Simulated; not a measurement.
Reaction (substitution at a C–C bond): `C=CCN` + `N[SiH2]S` → `C=CS[SiH2]N` + CH₃NH₂

Computed with an electronic-structure code on PBE0-D4/def2-TZVP structures; ΔE is electronic, products minus reactants. CCSD(T)/CBS is the MP2 limit (def2-TZVPP, def2-QZVPP) plus CCSD(T) − MP2 in def2-TZVPP, frozen cores. DFT in def2-TZVPP. One conformer a species, not always the lowest.

CCSD(T)/CBS gives +1.4 kcal/mol.

(1) Another level gave +0.1 kcal/mol. Which?
A. r2SCAN/def2-TZVPP
B. ωB97X-V/def2-TZVPP
C. CCSD/def2-TZVPP
D. HF/def2-TZVPP

Largest T1 diagnostic among the species: 0.012.

Results:

(1) A. r2SCAN 0.1, HF/def2-TZVPP 4.0, ωB97X-V 1.6, CCSD/def2-TZVPP 2.6 kcal/mol.

The D4 term adds −0.9 kcal/mol with B3LYP and −0.5 kcal/mol with PBE0; it sums over pairs of atoms, weighted by their polarisabilities, and B3LYP, whose exchange is more repulsive, gets the larger term. In def2-TZVPP, CCSD(T) changes the Hartree–Fock value by −2.3 kcal/mol (the triples alone add −0.8 kcal/mol) and MP2 changes it by −3.4 kcal/mol.

B3LYP here is the variant with VWN-RPA as its local correlation; programs differ in this.

CCSD(T)/CBS has its own doubt, a few kJ/mol and more with outer-core shells, so smaller differences from it don't rank the levels.

Wall times of runs on species here (7 to 12 atoms): PBE0-D4/def2-TZVPP single point (4 runs), 1.1 to 3.5 s each on 2 to 4 threads; PBE0-D4/def2-TZVP vibrational analysis (3 runs), 25 to 86 s each on 2 threads. The processor was Arm Neoverse V1 (where recorded). Some hosts were shared, and the program was a development build.
